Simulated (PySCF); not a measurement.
## Unknown compound

Molecular formula: C₂H₁₂O₂Si₄. Simulated spectra:

¹H NMR (300 MHz, computed): δ 6.86 (m, 1H), 6.43 (m, 1H), 6.07 (m, 1H), 5.89 (m, 1H), 5.27 (s, 3H), 4.97 (m, 1H), 4.90 (m, 1H), 3.57 (d, 3H).

¹³C{¹H} NMR (computed): δ 150.4 (CH), 141.4 (CH2).

All values are calculated (PySCF): structure optimised with GFN2-xTB, shieldings: GIAO PBE0/pcSseg-1. Isolated molecule, one computed conformer, relativity neglected, rapidly exchanging positions averaged.

δ = σ(ref) − σ, references computed at the same level: ¹H (σ = 31.72 ppm), ¹³C (σ = 186.93 ppm) vs TMS.

Task: Which candidate is it?
A. CC(=O)O[Si@H]([SiH3])[SiH2][SiH3]
B. C=C[Si@H](O[SiH3])[SiH2]O[SiH3]
C. C=C[Si@H]([SiH3])O[SiH2]O[SiH3]
D. O=CC([SiH3])([SiH3])[SiH2]O[SiH3]
E. [SiH3]O[Si@@H]1C[SiH2][SiH2]CO1

Result: C. 

1. The formula gives 1 degree of unsaturation (no ring in the answer).
2. 2 carbon signals for 2 carbons: no two carbons are equivalent.
3. Carbon types of the structure: 1 × CH, 1 × CH2, leaving 9 H on heteroatoms.
4. δC 150.4: alkene CH; an sp2 carbon of a C=C bond.
5. δC 141.4: terminal =CH2 carbon; an sp2 carbon of a C=C bond.
6. δH 6.86: hydrogen on an alkene CH; olefinic region.
7. δH 6.43, 5.89: hydrogen on a terminal =CH2 carbon; olefinic region.
8. δH 6.07: hydrogen on a silicon bonded to C, O, Si.

The others: CC(=O)O[Si@H]([SiH3])[SiH2][SiH3] would give 6 signals for carbon-bound and other non-exchanging H, not 8; [SiH3]O[Si@@H]1C[SiH2][SiH2]CO1 would give 10 signals for carbon-bound and other non-exchanging H, not 8; C=C[Si@H](O[SiH3])[SiH2]O[SiH3] has carbons computed at 148.7, 142.0; O=CC([SiH3])([SiH3])[SiH2]O[SiH3] would give 4 signals for carbon-bound and other non-exchanging H, not 8.

Shifts are as computed. Against solution values, carbons near 30 ppm lie about +3 ppm off and those near 130 ppm about +5 ppm. Of 1211 compounds with measured shifts, 218 miss one by over three times the rms of a fit or turn the order of signals round; such compounds aren't used in these exercises. No couplings were computed; multiplicities are counted from neighbouring protons, with m where these are inequivalent, close in shift, in a saturated or five-membered ring or joined by F or P, and br s for small geminal =CH2 splittings.

Time and hardware: 5 timed runs behind this (PBE0/pcSseg-1 NMR shielding; inputs of 20 atoms) took 44 s to 2.1 min of wall time each (median 90 s), on one thread of various Arm Neoverse and Intel Xeon processors. The hosts were shared, so the times are rough.
